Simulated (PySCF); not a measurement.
Computed properties of Ga(H)2(OH)(AsH3) (AsGaH6O), SMILES [AsH3].[OH][GaH2] (of its parts, which are bonded in the computed structure), neutral, multiplicity 1

Ga(H)2(OH)(AsH3) (AsGaH₆O), SMILES [AsH3].[OH][GaH2] (of its parts, which are bonded in the computed structure), neutral, multiplicity 1. Geometry: PBE0-D3(BJ)/def2-SVP. The structure was generated by enumeration; whether it is a known compound was not checked. The values are those of a single conformer. All values are computed for the isolated molecule unless a solvent is named; none is compared with measurement here.

**Structure.** All 21 harmonic modes at PBE0-D3(BJ)/def2-SVP (PySCF) are real, so it is a minimum.

**Vibrations.** The strongest infrared lines (harmonic, unscaled, degenerate partners summed) lie at 631 cm⁻¹ (297 km/mol, H 77 %, O 15 %), 1956 cm⁻¹ (186 km/mol, H 99 %), 1990 cm⁻¹ (142 km/mol, H 99 %). The softest mode is at 62 cm⁻¹ and the zero-point energy is 32.2 kcal/mol.

**Electronic structure.** HF/def2-TZVP (PySCF) places the frontier levels at -10.90 and 2.67 eV, a gap of 13.57 eV, and gives a dipole moment of 3.33 D and a mean polarisability of 61.6 bohr³. PBE/def2-TZVP (PySCF) at the same geometry gives -6.31 and -0.96 eV, so its gap is 8.22 eV narrower. An orbital gap is neither the optical nor the fundamental gap.

**Excitations.** TDA-ωB97X/def2-SVPD (PySCF) has S1 at 6.77 eV (183 nm, f = 0.010, weak); the most intense of the 10 singlets computed lies at 7.18 eV (f = 0.38). T1 (TDA) is at 6.14 eV, 0.63 eV under S1. TDA-PBE/def2-SVPD (PySCF) puts S1 at 5.40 eV. No vertical singlet excitation falls in the visible range (under 3.1 eV).

**NMR.** GIAO shifts at PBE0/pcSseg-1 (PySCF) (non-relativistic, atoms alike by connectivity averaged): ¹H from 0.8 to 5.3 ppm against TMS.
